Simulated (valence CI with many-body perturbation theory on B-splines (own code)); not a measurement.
**Db⁷⁴⁺: electric-dipole lines**

Calculated by valence CI with perturbative core correlation (CI+MBPT): three valence electrons over a frozen Dirac-Fock core [Ar] 3d10, a basis of 11 s, 11 p, 9 d, 7 f, 5 g, 2 h, 1 i functions for each j, with the one-electron correlation potential Σ1 (screened to all orders), the two-electron term Σ2, the three-electron term Σ3, Breit, model QED; selected single and double excitations, second order for the rest (own B-spline code, finite nucleus).

No measured spectrum was set against this ion. As an estimate, large intervals hold to a few tenths of a per cent, small ones and those within an open d or f shell to about a per cent.

Lines 1 to 50 of 281 in falling wavelength, among levels below 2125.1 eV, chosen from the strongest by gf and those to the six lowest levels. Wavelengths and rates use the calculated energies. Electric multipoles are in the length gauge, E1 and E2 with the static RPA response of the core. Weak lines are less certain than strong ones. Lines between different terms over intervals too small for the method are left out, as are lines whose strength nearly cancels. The highest levels of a list are the least certain.

Levels are named by their leading jj configuration (3d3/2^4 stands for four electrons in 3d with j = 3/2), which in mixed levels can hold well under half, so a name can repeat and another be missing. Letters in brackets count levels of one name in rising energy.

```
λ vac (Å)                          Upper                       Lower   A (s⁻¹)  S (a.u.) with core polarisation  S without
    76.72      (4p1/2 4p3/2 4d3/2) J=7/2  (4s 4p3/2 4d3/2) J=5/2 [b]  2.10e+10                         3.74e-02   3.94e-02
    75.03         (4s 4p1/2 4d3/2) J=5/2          (4s^2 4d3/2) J=3/2  3.70e+10                         4.63e-02   4.86e-02
    75.01     (4s 4p1/2 4p3/2) J=3/2 [a]          (4s^2 4p3/2) J=3/2  7.45e+09                         6.20e-03   6.52e-03
    72.43      (4p1/2 4p3/2 4d5/2) J=9/2  (4s 4p3/2 4d5/2) J=7/2 [b]  1.93e+10                         3.63e-02   3.82e-02
    70.77  (4p1/2 4p3/2 4d5/2) J=7/2 [b]  (4s 4p3/2 4d5/2) J=5/2 [b]  3.71e+10                         5.20e-02   5.47e-02
    70.41          (4p1/2^2 4d3/2) J=3/2  (4s 4p1/2 4d3/2) J=3/2 [b]  3.46e+10                         2.39e-02   2.51e-02
    69.85         (4s 4p1/2 4f5/2) J=7/2          (4s^2 4f5/2) J=5/2  5.63e+10                         7.57e-02   7.95e-02
    69.50          (4p1/2 4p3/2^2) J=5/2          (4s 4p3/2^2) J=3/2  3.00e+10                         2.99e-02   3.14e-02
    69.32         (4s 4p1/2 4d5/2) J=7/2          (4s^2 4d5/2) J=5/2  5.16e+10                         6.78e-02   7.12e-02
    68.85         (4s 4p1/2 4p3/2) J=5/2          (4s^2 4p3/2) J=3/2  4.56e+10                         4.41e-02   4.63e-02
    68.69         (4s 4p1/2 4f7/2) J=9/2          (4s^2 4f7/2) J=7/2  6.92e+10                         1.11e-01   1.16e-01
    68.63          (4p1/2^2 4d3/2) J=3/2      (4s 4p1/2 4d3/2) J=1/2  3.25e+10                         2.07e-02   2.18e-02
    67.64  (4p1/2 4p3/2 4d3/2) J=5/2 [a]  (4s 4p3/2 4d3/2) J=5/2 [a]  3.37e+10                         3.08e-02   3.24e-02
    67.39  (4p1/2 4p3/2 4d3/2) J=5/2 [b]  (4s 4p3/2 4d3/2) J=5/2 [b]  2.32e+10                         2.10e-02   2.21e-02
    67.37      (4p1/2 4p3/2 4d5/2) J=9/2  (4s 4p3/2 4d5/2) J=7/2 [a]  2.27e+10                         3.43e-02   3.60e-02
    67.21     (4s 4p1/2 4f7/2) J=7/2 [b]          (4s^2 4f7/2) J=7/2  5.33e+10                         6.39e-02   6.71e-02
    67.18  (4p1/2 4p3/2 4d3/2) J=5/2 [a]  (4s 4p3/2 4d3/2) J=3/2 [a]  2.26e+10                         2.03e-02   2.13e-02
    66.76     (4s 4p1/2 4f5/2) J=5/2 [b]          (4s^2 4f5/2) J=5/2  5.15e+10                         4.54e-02   4.77e-02
    66.49  (4p1/2 4p3/2 4d5/2) J=3/2 [b]  (4s 4p3/2 4d5/2) J=3/2 [b]  4.11e+10                         2.39e-02   2.51e-02
    66.43         (4s 4p1/2 4d3/2) J=1/2          (4s^2 4d3/2) J=3/2  6.58e+10                         1.90e-02   2.00e-02
    66.39      (4p1/2 4p3/2 4d5/2) J=1/2  (4s 4p3/2 4d5/2) J=3/2 [b]  6.68e+10                         1.93e-02   2.03e-02
    66.27         (4s 4p1/2 4f7/2) J=5/2          (4s^2 4f7/2) J=7/2  6.52e+10                         5.62e-02   5.90e-02
    65.89      (4p1/2 4p3/2 4d3/2) J=7/2      (4s 4p3/2 4d3/2) J=7/2  4.29e+10                         4.84e-02   5.09e-02
    65.83     (4s 4p1/2 4d5/2) J=5/2 [b]          (4s^2 4d5/2) J=5/2  5.18e+10                         4.38e-02   4.60e-02
    65.80          (4p1/2^2 4p3/2) J=3/2  (4s 4p1/2 4p3/2) J=3/2 [b]  4.88e+10                         2.75e-02   2.89e-02
    65.76  (4p1/2 4p3/2 4d3/2) J=3/2 [a]  (4s 4p3/2 4d3/2) J=3/2 [a]  3.87e+10                         2.18e-02   2.29e-02
    65.53         (4s 4p1/2 4f5/2) J=3/2          (4s^2 4f5/2) J=5/2  4.37e+10                         2.43e-02   2.55e-02
    65.50  (4p1/2 4p3/2 4d5/2) J=5/2 [a]  (4s 4p3/2 4d5/2) J=3/2 [a]  4.72e+10                         3.93e-02   4.13e-02
    65.42             (4s 4p1/2^2) J=1/2          (4s^2 4p1/2) J=1/2  1.06e+11                         2.94e-02   3.08e-02
    65.04          (4p1/2^2 4d5/2) J=5/2      (4s 4p1/2 4d5/2) J=3/2  5.25e+10                         4.27e-02   4.49e-02
    65.02          (4p1/2^2 4f5/2) J=5/2      (4s 4p1/2 4f5/2) J=3/2  4.95e+10                         4.03e-02   4.23e-02
    65.00         (4s 4p1/2 4d5/2) J=3/2          (4s^2 4d5/2) J=5/2  6.76e+10                         3.67e-02   3.85e-02
    64.85     (4s 4p1/2 4d3/2) J=3/2 [b]          (4s^2 4d3/2) J=3/2  4.61e+10                         2.48e-02   2.60e-02
    64.32  (4p1/2 4p3/2 4d5/2) J=3/2 [b]      (4s 4p3/2 4d5/2) J=1/2  5.01e+10                         2.63e-02   2.76e-02
    64.22          (4p1/2^2 4d5/2) J=5/2  (4s 4p1/2 4d5/2) J=5/2 [b]  6.55e+10                         5.14e-02   5.40e-02
    64.17  (4p1/2 4p3/2 4d5/2) J=5/2 [b]  (4s 4p3/2 4d5/2) J=7/2 [b]  3.62e+10                         2.83e-02   2.97e-02
    63.85          (4p1/2^2 4f5/2) J=5/2  (4s 4p1/2 4f5/2) J=5/2 [b]  7.75e+10                         5.97e-02   6.27e-02
    63.84          (4p1/2 4p3/2^2) J=1/2          (4s 4p3/2^2) J=1/2  1.04e+11                         2.68e-02   2.81e-02
    63.63          (4p1/2^2 4f7/2) J=7/2      (4s 4p1/2 4f7/2) J=5/2  9.21e+10                         9.37e-02   9.81e-02
    62.79          (4p1/2^2 4f7/2) J=7/2  (4s 4p1/2 4f7/2) J=7/2 [b]  9.06e+10                         8.86e-02   9.30e-02
    62.75  (4p1/2 4p3/2 4d5/2) J=3/2 [a]  (4s 4p3/2 4d5/2) J=5/2 [a]  9.46e+10                         4.62e-02   4.85e-02
    62.49     (4s 4p1/2 4p3/2) J=3/2 [b]          (4s^2 4p3/2) J=3/2  7.02e+10                         3.38e-02   3.55e-02
    62.08  (4p1/2 4p3/2 4d5/2) J=5/2 [a]  (4s 4p3/2 4d5/2) J=5/2 [a]  5.57e+10                         3.94e-02   4.14e-02
    61.57         (4s 4p1/2 4p3/2) J=1/2          (4s^2 4p3/2) J=3/2  7.75e+10                         1.79e-02   1.87e-02
    61.55          (4p1/2^2 4f7/2) J=7/2      (4s 4p1/2 4f7/2) J=9/2  1.32e+11                         1.21e-01   1.27e-01
    61.37          (4p1/2^2 4d3/2) J=3/2      (4s 4p1/2 4d3/2) J=5/2  1.49e+11                         6.80e-02   7.14e-02
    61.26          (4p1/2^2 4f5/2) J=5/2      (4s 4p1/2 4f5/2) J=7/2  1.34e+11                         9.14e-02   9.59e-02
    61.22          (4p1/2^2 4d5/2) J=5/2      (4s 4p1/2 4d5/2) J=7/2  1.35e+11                         9.16e-02   9.62e-02
    60.40  (4p1/2 4p3/2 4d5/2) J=7/2 [a]      (4s 4p3/2 4d5/2) J=9/2  1.09e+11                         9.48e-02   9.95e-02
    60.17  (4p1/2 4p3/2 4d5/2) J=5/2 [b]  (4s 4p3/2 4d5/2) J=7/2 [a]  6.71e+10                         4.33e-02   4.54e-02
```

Timing: the calculation behind this took 94 s on one thread of Arm Neoverse V2. The host was shared, so the time is rough.
